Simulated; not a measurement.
Ionisation ladder of rubidium, from Rb22+ to Rb36+. Each ion is in the ground configuration listed by NIST, and IE = E(next ion) - E(this ion), with E = 0 for the bare nucleus. Method: scalar-relativistic Kohn-Sham, BLYP, spin-polarised, spherical densities, finite nucleus; open shells are filled with parallel spins first (spin-orbit coupling, left out, can overturn this in heavy ions); Fermi nuclear charge, rms radius 4.2036 fm; computed with a radial shooting solver on a logarithmic mesh with Libxc functionals.

species  configuration  E (hartree)  IE, Delta-SCF (eV)  -e(HOMO) (eV)     HOMO  IE, NIST (eV)       kind  error (eV)
Rb22+     [Ne] 3s2 3p3  -2680.14635              1023.9         998.32    3p up           1024  semi-emp.        -0.1
Rb23+     [Ne] 3s2 3p2  -2642.51999              1075.4         1049.8    3p up           1080  semi-emp.        -4.6
Rb24+     [Ne] 3s2 3p1  -2603.00012              1126.4         1101.3    3p up           1125  semi-emp.        +1.4
Rb25+         [Ne] 3s2  -2561.60416              1242.3         1219.7       3s           1243  semi-emp.        -0.2
Rb26+         [Ne] 3s1  -2515.95177              1299.1         1275.6    3s up         1294.6  semi-emp.        +4.5
Rb27+             [Ne]  -2468.21080              3153.2         3081.3       2p           3133  semi-emp.       +19.9
Rb28+     [He] 2s2 2p5  -2352.33381              3298.4         3226.5  2p down           3281  semi-emp.       +17.4
Rb29+     [He] 2s2 2p4  -2231.12094              3442.3         3371.4  2p down           3443  semi-emp.        -0.7
Rb30+     [He] 2s2 2p3  -2104.61957              3640.0         3563.4    2p up           3600  semi-emp.       +40.0
Rb31+     [He] 2s2 2p2  -1970.85101              3794.3         3717.8    2p up           3815  semi-emp.       -20.7
Rb32+     [He] 2s2 2p1  -1831.41133              3946.8         3871.7    2p up           3988  semi-emp.       -41.2
Rb33+         [He] 2s2  -1686.37078              4214.2         4158.1       2s           4214  semi-emp.        +0.2
Rb34+         [He] 2s1  -1531.50168              4363.8         4306.2    2s up         4356.9     theory        +7.0
Rb35+             [He]  -1371.13337             18334.2        18100.6       1s        18305.9     theory       +28.3
Rb36+              1s1   -697.36545             18976.3        18738.7    1s up        18965.5     theory       +10.7

Reference values: NIST Atomic Spectra Database (exp. = measured, semi-emp. = semi-empirical, theory = theoretical value adopted there). Errors are taken from the NIST values before rounding. The ionisation energy per charge of the ion left behind rises most, in proportion, at Rb35+ ([He]), from 124.68 to 509.28 eV. Against the entries that are not theoretical the mean signed error is +0.1 % and the largest +1.1 %. Open shells are spherical and high-spin; term and fine-structure splittings are not resolved.

Timing: 15 timed runs behind this took 0.03 to 0.13 s of wall time each (median 0.09 s), on one thread (processor not recorded).
